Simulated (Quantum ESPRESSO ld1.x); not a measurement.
Isoelectronic series with 50 electrons, all held in the configuration [Kr] 4d10 4f4, which need not be the ground one along the series. Calculated with ld1.x of Quantum ESPRESSO 7.5: Dirac Kohn-Sham, PW91, spin-unpolarised, spherical densities, point nucleus; open shells are shared between the two j in proportion to 2j + 1. Total energies (hartree) and orbital eigenvalues (eV):

| ion | E (hartree) | 4f7/2 | 4f5/2 |
|---|---|---|---|
| Ra38+ | -24227.56 | -1616.885 | -1628.601 |
| Ac39+ | -24906.76 | -1694.859 | -1707.423 |
| Th40+ | -25598.38 | -1774.533 | -1787.988 |
| Pa41+ | -26302.64 | -1855.905 | -1870.295 |
| U42+ | -27019.77 | -1938.972 | -1954.343 |
| Np43+ | -27750.01 | -2023.733 | -2040.133 |
| Pu44+ | -28493.63 | -2110.186 | -2127.664 |
| Am45+ | -29250.90 | -2198.330 | -2216.937 |
| Cm46+ | -30022.12 | -2288.163 | -2307.951 |
| Bk47+ | -30807.58 | -2379.684 | -2400.706 |
| Cf48+ | -31607.62 | -2472.891 | -2495.202 |
| Es49+ | -32422.58 | -2567.783 | -2591.439 |
| Fm50+ | -33252.84 | -2664.358 | -2689.419 |
| Md51+ | -34098.77 | -2762.616 | -2789.140 |

Run times: 14 timed runs behind this took 1.2 to 1.7 s of wall time each (median 1.5 s), on one thread (processor not recorded).
